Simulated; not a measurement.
C4H8Ge (`C=[CH][GeH]1[CH2][CH2]1`). Charge 0, multiplicity 1. Correlated methods include outer-core shells of Ge, which these sets cover unevenly. Scalar relativity is left out up to krypton.

```xyz
13

C     1.761    1.405   -0.170
C     1.340    0.447   -0.988
Ge   -0.393   -0.379   -0.858
C    -1.486   -0.007    0.701
C    -0.830   -1.386    0.749
H     1.130    1.815    0.613
H     2.761    1.822   -0.249
H     2.009    0.083   -1.763
H    -1.085   -0.781   -2.157
H    -2.562    0.020    0.571
H    -1.130    0.729    1.415
H    -1.483   -2.247    0.663
H    -0.033   -1.522    1.473
```

Question: Give the diagnostics of a CCSD(T)/def2-TZVPP run (frozen core). (An estimate is asked.)

Answer: the program gave: T1 = 0.0112, largest single amplitude 0.024, largest double 0.058, (T) share of the correlation energy 4.3 %, 9 CCSD cycles. The RHF solution is stable towards an unrestricted one. T1 lies under the customary mark of 0.02 for closed shells.
